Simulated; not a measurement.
An input meant for CH7B3O (charge 0, singlet).

```yaml
crystal:
  periodic: [false, false, false]
  atoms:
    - {symbol: B, position_ang: [-1.426564, -1.494014, 1.578692]}
    - {symbol: B, position_ang: [-1.409898, 2.162396, 0.291545]}
    - {symbol: H, position_ang: [-2.205034, 1.016255, 2.855037]}
    - {symbol: B, position_ang: [0.679365, -0.624875, -1.761362]}
    - {symbol: C, position_ang: [3.908824, -0.307794, -0.864892]}
    - {symbol: O, position_ang: [6.288386, -0.068394, -0.197692]}
    - {symbol: H, position_ang: [0.325399, -3.191786, -2.431416]}
    - {symbol: H, position_ang: [-3.614512, -2.910174, 1.085136]}
    - {symbol: H, position_ang: [0.338342, -2.480805, 3.320163]}
    - {symbol: H, position_ang: [-3.586202, 2.974254, -0.989158]}
    - {symbol: H, position_ang: [0.367832, 4.008789, 1.035250]}
    - {symbol: H, position_ang: [0.334062, 0.916125, -3.921303]}
basis:
  gaussian: {orbitals: def2-mTZVP}
hamiltonian: {xc: {name: PBEsol}, dispersion: d3bjatm}
accuracy: high
scf: {omitted_lower_state_checks: [starts]}
output: {forces: true}
```

```sh
$ dft run in.yaml --threads 4 --pin off --events-out ev --progress --plain --max-ram 3916MiB
```

It prints (some lines left out):

```
Functional definition: PBEsol
2551 factors; integrals over basis functions are off by at most 5.6e-8 eV
mean field evaluation 1: about -5111.9973 eV, gradient 1.0e2 eV
mean field evaluation 2: about -4499.0167 eV, gradient 2.8e2 eV
mean field evaluation 4: about -4610.4668 eV, gradient 1.9e2 eV
mean field evaluation 8: about -5147.4691 eV, gradient 1.7e1 eV
mean field evaluation 16: about -5150.4517 eV, gradient 4.5e-5 eV
mean field -5150.45170026 eV, -189.2756088831 hartree, gradient 9.5e-8 eV, S^2 0.000000; 0 other end points of the search recorded, 0 dependent functions left out
reference -5150.45170701 eV, -189.2756091312 hartree; 18, 18 occupied and 103, 103 virtual orbitals, 2551 factors
Total energy: -5150.55308792 eV, -189.2793348109 hartree
Atom 0 at    -1.426564    -1.494014     1.578692 Å, force    -0.344761    -0.390698     0.811428 eV/Å
Atom 1 at    -1.409898     2.162396     0.291545 Å, force    -0.341326     0.814127     0.391453 eV/Å
Atom 2 at    -2.205034     1.016255     2.855037 Å, force     0.374597    -0.328415    -0.939857 eV/Å
Atom 3 at     0.679365    -0.624875    -1.761362 Å, force    -0.406692    -0.424927    -1.171349 eV/Å
Atom 4 at     3.908824    -0.307794    -0.864892 Å, force     3.795586     0.366418     1.021536 eV/Å
Atom 5 at     6.288386    -0.068394    -0.197692 Å, force    -4.066128    -0.399337    -1.113702 eV/Å
Atom 6 at     0.325399    -3.191786    -2.431416 Å, force     0.231916     1.220097     0.367202 eV/Å
Atom 7 at    -3.614512    -2.910174     1.085136 Å, force     1.073885     0.738165     0.176367 eV/Å
Atom 8 at     0.338342    -2.480805     3.320163 Å, force    -0.803665     0.511491    -0.860364 eV/Å
Atom 9 at    -3.586202     2.974254    -0.989158 Å, force     1.068304    -0.473624     0.604531 eV/Å
Atom 10 at     0.367832     4.008789     1.035250 Å, force    -0.809970    -0.931389    -0.352480 eV/Å
Atom 11 at     0.334062     0.916125    -3.921303 Å, force     0.228254    -0.701908     1.065235 eV/Å
Dipole moment:    -0.950780    -0.000683    -0.005015 e Å
Checks for a lower state left out: starts
```

In this input the geometry is stretched to more than twice its size. The calculation finished and met its thresholds. The result belongs to that input, not to the species as meant.

The run behind this (12 atoms in its input) took 3.1 s of wall time on 4 threads of Arm Neoverse V2. The host was shared with other jobs. The program was a development build.
